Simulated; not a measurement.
The aim was a calculation of F2Sn (SMILES [F][Sn][F]), singlet, geometry from GFN2-xTB (such geometries of metal compounds can be far from the true shape) (core potentials on Sn) with HF/def2-SV(P).

Here is a job for the program.
Input:
```yaml
crystal:
  periodic: [false, false, false]
  atoms:
    - {symbol: Sn, position_ang: [0.01449829, -0.00777246, 0.34340333]}
    - {symbol: F, position_ang: [0.74067978, 1.44200224, -0.95472046]}
    - {symbol: F, position_ang: [-0.82122585, -1.39882190, -0.95307583]}
basis:
  gaussian:
    orbitals: def2-SV_P_.json
hamiltonian:
  xc: hf
total_charge: 1
```
The basis file holds def2-SV(P) in the JSON format of the Basis Set Exchange.

Output, abridged:

```
Functional definition: HF
594 factors; integrals over basis functions are off by at most 2.3e-4 eV
mean field evaluation 1: about -11191.1687 eV, gradient 7.6e1 eV
mean field evaluation 2: about -11191.2348 eV, gradient 7.5e1 eV
mean field evaluation 4: about -11202.8977 eV, gradient 5.9e0 eV
mean field evaluation 8: about -11203.1833 eV, gradient 7.2e-1 eV
mean field evaluation 16: about -11203.1961 eV, gradient 2.4e-5 eV
mean field evaluation 32: about -11201.0342 eV, gradient 8.2e-1 eV
mean field evaluation 64: about -11200.5325 eV, gradient 1.8e0 eV
mean field evaluation 96: about -11203.1924 eV, gradient 4.1e-1 eV
mean field -11203.19610276 eV, -411.7098629775 hartree, gradient 2.3e-5 eV, S^2 0.750000; 0 other end points of the search recorded, 0 dependent functions left out
reference -11203.19610276 eV, -411.7098629775 hartree; 20, 19 occupied and 34, 35 virtual orbitals, 594 factors
Total energy: -11203.19610276 eV, -411.7098629775 hartree
```

Q: Find the mistake and give the fix.

A: The charge was typed as 1. The run ends without an error, but with the wrong result: -411.70986 Eh against -412.11561 Eh for the correct input (254.6 kcal/mol). Signs: <S^2> 0.75 in place of 0.00. Mend: total_charge 0.
```diff
   xc: hf
-total_charge: 1
```
